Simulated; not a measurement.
The numbers below are computed, except where a source is named.
Excited configurations of the berkelium ion Bk3+: one electron is placed in a higher orbital outside [Rn] 5f7. The ground configuration is [Rn] 5f8. Level of theory: Dirac Kohn-Sham, PBEsol, spin-unpolarised, spherical densities, point nucleus; open shells are shared between the two j in proportion to 2j + 1 (a radial shooting solver on a logarithmic mesh with Libxc functionals). Excitation = E - E(ground); binding = E(ion) - E, where the ion is the core of charge +4; n* = 4/sqrt(2 binding) in atomic units, and the quantum defect is n - n*. Eigenvalue and <r> are those of j = l + 1/2.

outer orbital  excitation (eV)  binding (eV)     n*  quantum defect  eigenvalue (eV)  <r> (bohr)
6d                       9.723        29.545  2.714           3.286          -24.307       2.334
6f                      25.604        13.664  3.992           2.008          -11.464       4.502
7s                      10.184        29.084  2.736           4.264          -25.528       2.951
7p                      17.225        22.042  3.143           3.857          -18.511       3.772
7d                      24.458        14.809  3.834           3.166          -12.857       5.037
7f                      30.259         9.008  4.916           2.084           -7.806       7.762

The Delta-SCF ionisation energy is 39.268 eV (NIST Atomic Spectra Database: 36.0 eV, semi-empirical). Self-interaction in the functional shifts the binding energies and quantum defects, so they are the method's values and not measured ones. Spin polarisation and multiplet splitting are left out, so open shells lie too high by an amount that depends on their filling. Sharing an open shell by 2j + 1 raises it above the true ground level by a part of the spin-orbit splitting, which enters the differences from NIST.

Beside tabulated values, note that spin-unpolarised runs miss the spin-polarisation part of the exchange energy of open shells.

Cost: 8 timed runs behind this took 0.24 to 0.27 s of wall time each (median 0.26 s), on one thread (processor not recorded).
